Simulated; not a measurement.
The numbers below are computed, except where a source is named.
Rg, configuration [Rn] 5f14 6d10 7s1 (a chosen configuration; the ground configuration is not known). Code: a radial shooting solver on a logarithmic mesh with Libxc functionals. Model: non-relativistic Kohn-Sham, exchange-only LDA, spin-polarised, spherical densities, point nucleus; open shells are filled with parallel spins first (spin-orbit coupling, left out, can overturn this in heavy ions); relativity is left out, which matters for an element this heavy.

Unscreened Slater integrals over Kohn-Sham orbitals (hartree). They are taken over the spin-up orbitals.

| integral | value |
|---|---|
| F0(7s,7s) | 0.24275 |
| F0(7s,6d) | 0.29860 |
| G2(7s,6d) | 0.050975 |
| F0(7s,6p) | 0.30890 |
| G1(7s,6p) | 0.014151 |
| F0(7s,6s) | 0.31077 |
| G0(7s,6s) | 0.0086623 |
| F0(6d,6d) | 0.50316 |
| F2(6d,6d) | 0.26168 |
| F4(6d,6d) | 0.17345 |
| F0(6d,6p) | 0.57515 |
| F2(6d,6p) | 0.28847 |
| G1(6d,6p) | 0.34566 |
| G3(6d,6p) | 0.21564 |
| F0(6d,6s) | 0.59058 |
| G2(6d,6s) | 0.24479 |
| F0(6p,6p) | 0.69176 |
| F2(6p,6p) | 0.37887 |
| F0(6p,6s) | 0.72078 |
| G1(6p,6s) | 0.50075 |
| F0(6s,6s) | 0.75471 |

Time and hardware: the run behind this needed 0.34 s on one thread (processor not recorded).
